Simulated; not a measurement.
Reactions of `CO[SiH](C)[SeH]`.

Isolated molecules relaxed with PBE0-D4/def2-TZVP; ΔE leaves out vibrations. CBS: MP2 limit from def2 TZ/QZ plus the TZ coupled-cluster correction, frozen cores. This one scheme is used for every species. Functionals use def2-TZVPP. B3LYP here is the variant with VWN-RPA as its local correlation; programs differ in this. def2 core potentials past Kr. For Ge, Hf, Se, Sn outer-core shells are correlated without core-valence functions, which leaves a few kJ/mol of doubt a bond. Scalar relativity is left out up to krypton. One conformer a species, not always the lowest.

| reaction | B3LYP-D4 (kJ/mol) | CCSD/CBS(def2) (kJ/mol) | r2SCAN-D4 (kJ/mol) |
| --- | --- | --- | --- |
| `CO[SiH](C)[SeH]` + `[F][Hf]([F])([F])[SeH]` → `CO[SiH](C)F` + `[F][Hf]([F])([SeH])[SeH]` | -4 | -11 | -4 |
| `CO[SiH](C)[SeH]` + `BO[Si](O)(O)O` → `CO[SiH](C)O[Si](O)(O)O` + `B[SeH]` | -21 | -23 | -23 |
| `CO[SiH](C)[SeH]` + `BCS` → `C[SiH](S)[SeH]` + `BCOC` | 64 | 69 | 62 |
| `CO[SiH](C)[SeH]` + `CC` → `CC[SeH]` + `CO[SiH2]C` | 122 | 122 | 127 |
| `CO[SiH](C)[SeH]` + `[CH3][GeH2][CH3]` → `CO[SiH](C)C` + `[CH3][GeH2][SeH]` | -7 | -3 | -5 |
| `CO[SiH](C)[SeH]` + `[CH3][SnH]([NH2])[F]` → `C[SiH](F)[SeH]` + `C[O][SnH]([CH3])[NH2]` | 9 | 5 | 8 |
| `CO[SiH](C)[SeH]` + `[OH][Hf]([F])([Cl])[Cl]` → `[OH][Hf]([F])([Cl])[SeH]` + `CO[SiH](C)Cl` | 21 | 20 | 21 |
| `CO[SiH](C)[SeH]` + `N[SiH3]` → `[SiH3][SeH]` + `CO[SiH](C)N` | -6 | -7 | -7 |

**Question.** Give the CCSD(T)/CBS values in the same order. (Estimate.)

**Answer.** Computed: -10, -23, 68, 123, -1, 4, 20, -6 kJ/mol.

Largest T1 diagnostic: 0.015, for `[F][Hf]([F])([F])[SeH]`.

Wall-clock times of runs on species here (5 to 19 atoms): PBE0-D4/def2-TZVPP single point (25 runs), 0.6 to 8 s each on 2 to 6 threads, plus one NVIDIA H100 GPU for 4 of the runs; PBE0-D4/def2-TZVP vibrational analysis (18 runs), 15 s to 4.2 min each on 2 to 4 threads. They ran on various AMD EPYC and Arm Neoverse processors (where recorded). Some hosts and some GPUs were shared with other jobs. The program was a development build.
